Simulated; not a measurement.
Program: an electronic-structure code. Geometries: PBE0-D4/def2-TZVP. ΔE: electronic, gas phase. CCSD(T)/CBS is the MP2 limit (def2-TZVPP, def2-QZVPP) plus CCSD(T) − MP2 in def2-TZVPP, frozen cores. Functionals use def2-TZVPP. B3LYP here is the variant with VWN-RPA as its local correlation; programs differ in this. HSE06 is defined as in plane-wave codes. Elements past krypton have def2 core potentials. For Te outer-core shells are correlated without core-valence functions, which leaves a few kJ/mol of doubt a bond. One conformer a species, not always the lowest. Close contacts that the SMILES don't draw, and that count in the energies: H···Al 2.01 Å in `[AlH2][S][AlH][SiH3]`.

`[AlH2][S][AlH][SiH3]` + `O[SiH2][TeH]` → `O[SiH]([SiH3])[TeH]` + `[AlH2][S][AlH2]`  (formal exchange of groups at the Si–Al bond)

`[AlH2][S][AlH][SiH3]`:

```xyz
10

Al   -0.220   -0.387   -1.673
S    -1.983    0.849   -1.064
Al   -0.965    1.372    0.756
Si    0.735   -0.366    1.137
H     1.140    0.416   -1.854
H    -0.505   -1.779   -2.367
H    -1.346    2.553    1.732
H     2.189   -0.068    1.096
H     0.502   -1.315   -0.048
H     0.454   -1.275    2.284
```

`O[SiH2][TeH]`:

Z-matrix (Å, degrees):
```
Si
Te 1 2.499
O 1 1.643 2 113.5
H 1 1.478 2 108.1 3 116.6
H 1 1.485 2 106.3 3 -123.7
H 2 1.657 1 91.0 3 97.5
H 3 0.959 1 117.4 2 -44.3
```

`O[SiH]([SiH3])[TeH]`:

Z-matrix (Å, degrees):
```
Si
Si 1 2.341
Te 1 2.503 2 106.3
O 1 1.650 2 113.5 3 -125.5
H 1 1.483 2 112.8 3 115.2
H 2 1.489 1 108.6 3 56.8
H 2 1.486 1 109.5 3 -62.1
H 2 1.488 1 111.8 3 176.6
H 3 1.659 1 91.5 2 -32.6
H 4 0.959 1 117.2 2 74.7
```

`[AlH2][S][AlH2]`:

```xyz
7

Al   -0.191   -1.132   -1.241
S     1.412    0.015   -0.302
Al    0.311    1.133    1.215
H    -1.682   -0.986   -0.738
H     0.237   -2.089   -2.424
H     1.165    2.101    2.126
H    -1.253    0.958    1.362
```

Question: Is it downhill or uphill in electronic energy at CCSD(T)/CBS, and by how much? (Estimate.)

Answer: Computed: Uphill: ΔE = +10.4 kJ/mol.

Question: What do these levels give: B3LYP-D4, HSE06-D4, BLYP, B3LYP, r2SCAN0, SCS-MP2/def2-TZVPP? (Best estimate.)

Answer: The calculation gave: B3LYP-D4 4.7, HSE06-D4 17.6, BLYP 0.6, B3LYP 3.0, r2SCAN0 16.3, SCS-MP2/def2-TZVPP 6.7 kJ/mol.

Largest T1 diagnostic among the species: 0.013.

Leaving LDA and LC-ωPBE aside and taking each functional with its dispersion term where it has one, the values, not all of them listed here, spread over 16.1 kJ/mol, from B97M-V to PBE0-D4. LDA lies +11.0 kJ/mol from PBE without D4. In def2-TZVPP, CCSD(T) changes the Hartree–Fock value by +19.1 kJ/mol (the triples alone add +2.7 kJ/mol) and MP2 changes it by +17.0 kJ/mol.

Wall times of runs on species here (7 to 10 atoms): LC-wPBE/def2-TZVPP single point (4 runs), 1.6 to 6 s each; PBE0-D4/def2-TZVPP single point (4 runs), 1.9 to 8.5 s each; B97M-V/def2-TZVPP single point (4 runs), 4.3 to 20 s each; MP2/def2-QZVPP single point (4 runs), 11 to 48 s each; CCSD(T)/def2-TZVPP single point (4 runs), 18 s to 10 min each; PBE0-D4/def2-TZVP vibrational analysis (4 runs), 63 s to 4.4 min each. They ran on 2 to 4 threads of Arm Neoverse V1 or Arm Neoverse V2 (where recorded). Some hosts were shared with other jobs. The program was a development build.
